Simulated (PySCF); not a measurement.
# Ionisation energy of Bk⁵⁸⁺ by level of theory

Bk⁵⁸⁺ [Kr] 4d3 (4F) → Bk⁵⁹⁺ [Kr] 4d2 (3F), as a difference of total energies. Computed with PySCF 2.14 in an even-tempered Gaussian basis (18 s from 8.6 bohr⁻², ratio 2.5; 14 p from 11 bohr⁻², ratio 2.5; 8 d from 11 bohr⁻², ratio 2.5; 4 f from 47 bohr⁻², ratio 2.7; 3 g from 71 bohr⁻², ratio 2.7), with the spin-free X2C one-electron Hamiltonian (Gaussian nucleus). Correlated levels: outer shells: [Ar] 3d10 frozen; virtual orbitals above 40 to 60 times the deepest correlated orbital energy dropped. The calculations carry no spin-orbit coupling.

```
                method  ionisation energy (eV)
                   UHF                  3672.1
                   LDA                  3673.5
                   PBE                  3673.7
                  PBE0                  3673.8
                r2SCAN                  3674.3
    MP2 (outer shells)                  3671.9
SCS-MP2 (outer shells)                  3671.8
```

Spin-orbit coupling is strong in these open shells (close to jj coupling). The scalar numbers leave it out and a first-order estimate fails, so it can dominate the gap to the real levels.

Breit and QED terms and the two-electron picture change are absent.

For comparison: 3709 ± 6 eV (theoretical estimate listed by NIST; NIST Atomic Spectra Database, ionization energies).
